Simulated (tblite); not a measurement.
C5H5F3O (charge +1 and doublet state).
Atom-mapped SMILES: `[CH2+:1][CH:2][O:3]/[C:4]([F:5])=[CH:6]\[CH:7]([F:8])[F:9]` (hydrogens: H10, H11 on C1; H12 on C2; H13 on C6; H14 on C7)

Cartesian coordinates in Å at the GFN2-xTB level; atoms count from 1:
```xyz
14
C5H5F3O angstrom
C      2.834    0.073   -0.239
C      1.813   -0.715    0.165
O      0.499   -0.447    0.191
C     -0.151    0.634   -0.133
F      0.547    1.693   -0.500
C     -1.514    0.721   -0.113
C     -2.431   -0.393    0.262
F     -3.513   -0.429   -0.521
F     -1.847   -1.601    0.232
H      2.727    1.078   -0.619
H      3.838   -0.319   -0.191
H      1.975   -1.725    0.528
H     -1.986    1.655   -0.394
H     -2.792   -0.225    1.309
```

Computed with GFN2-xTB (tblite): harmonic, unscaled wavenumbers at the GFN2-xTB geometry, gas phase. The method is semi-empirical: single wavenumbers can be off by several per cent or more. One conformer, not necessarily the lowest. Open shells enter through the occupations alone, without spin polarisation, and single modes of such species can be off by tens of per cent.

Harmonic wavenumbers (cm⁻¹): 43.4, 56.8, 106.5, 149.5, 180.4, 221.3, 302.1, 354.7, 437.5, 503.5, 516.5, 590.2, 618.3, 694.7, 785.8, 833.4, 868.8, 921.0, 921.9, 997.5, 1060.9, 1113.0, 1127.3, 1153.8, 1187.3, 1195.6, 1244.8, 1277.0, 1344.2, 1467.5, 1563.7, 2669.5, 3038.0, 3059.8, 3090.5, 3125.5.

A = 3670, B = 896.1, C = 737.5 MHz; mass 138.029 u (most abundant isotopes); point group C1, symmetry number 1; spin multiplicity 2.

Task: Zero-point energy?

Result: Half the sum of the wavenumbers: 19411 cm⁻¹ = 232.21 kJ/mol.

Task: Entropy at 200 K, 1 bar (ideal gas, RRHO, classical rotation)?

Result: Translation 162.01, rotation 117.50, vibration 76.36, spin (R ln 2) 5.76: S = 361.6 J/(mol K).

Task: And Cp and H(200 K) − H(0)?

Result: Cp = 110.12 J/(mol K), of which vibrations give 76.86 (their classical limit is 36 R = 299.3); H(200 K) − H(0) = 14.70 kJ/mol without the zero-point energy, 8.05 from vibrations.

Task: What must be added to the electronic energy to get the Gibbs energy at 200 K and 1 bar?

Result: ZPE + [H(200 K) − H(0)] − T·S = 232.21 + 14.70 − 72.33 = 174.58 kJ/mol.

Task: Which modes carry the vibrational entropy at 200 K?

Result: 43.4 cm⁻¹: 18.03; 56.8 cm⁻¹: 15.81; 106.5 cm⁻¹: 10.73; 149.5 cm⁻¹: 8.10; 180.4 cm⁻¹: 6.71; 221.3 cm⁻¹: 5.27 J/(mol K); the other 30 give 11.71 together.

Task: How do the functions run with temperature in this model?

Result: 
```
T (K)  S (J/(mol K))  Cp (J/(mol K))  H − H(0) (kJ/mol)  G − H(0) (kJ/mol)  ln q(vib)
  100          298.7            75.3               5.43             -24.44       1.86
  300          413.0           145.6              27.49             -96.41       6.72
  500          501.9           203.4              62.80            -188.16      11.28
  800          609.3           252.0             131.94            -355.53      17.60
 1000          667.8           271.1             184.37            -483.39      21.39
```

q(vib) and H(0) count from the zero-point level.

Task: Blend soft modes into free rotors: weight 1/[1 + (100 cm⁻¹/ν̃)⁴] for the oscillator and the rest for a rotor with moment μB/(μ + B), μ = h/(8π²ν), B = 10⁻⁴⁴ kg m². What vibrational entropy results?

Result: 69.36 J/(mol K) in place of 76.36, which changes −T·S at 200 K by +1.40 kJ/mol.

Hindered rotation and anharmonicity are outside this model. Other conformers, if any are populated, would add a mixing term that is left out. The structure is chiral; the term R ln 2 for an equal mix with its mirror image is left out.

Cost: the GFN2-xTB harmonic vibrations run behind this (14 atoms in its input) took 0.32 s of wall time on one thread of Arm Neoverse V2. The host was shared, so the time is rough.
